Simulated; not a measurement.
All-electron atom: Cf+ in [Rn] 5f10 7p1 (not the ground configuration). Method: Dirac Kohn-Sham, PBE, spin-unpolarised, spherical densities, point nucleus; open shells fill j = l - 1/2 first; computed with a radial shooting solver on a logarithmic mesh with Libxc functionals.

Radial electron density D(r) = 4 pi r^2 rho(r):

```
   r/bohr * D(r) (the largest magnitude, 189, reaches the edge; | marks zero)
 0.003125 |                              *
 0.004338 |                                      *
 0.006071 |                                            *
 0.008427 |                                             *
   0.0117 |                                          *
  0.01624 |                                       *
  0.02254 |                                           *
   0.0313 |                                                    *
  0.04344 |                                                      *
  0.06079 |                                              *
  0.08439 |                                                 *
   0.1172 |                                                     *
   0.1626 |                                      *
   0.2258 |                                      *
   0.3134 |                                   *
   0.4351 |                 *
   0.6088 |             *
   0.8451 |         *
    1.173 |    *
    1.629 |  *
    2.261 |*
    3.138 *
    4.357 *
    6.097 *
    8.463 *
    11.75 *
```

D(r) has 4 maxima, at r = 0.00772, 0.0382, 0.108, 0.263 bohr, and minima at 0.0165, 0.0675, 0.189 bohr, inside which lie 2.11, 10.82, 30.25 electrons.

The run behind this took 0.21 s of wall time on one thread (processor not recorded).
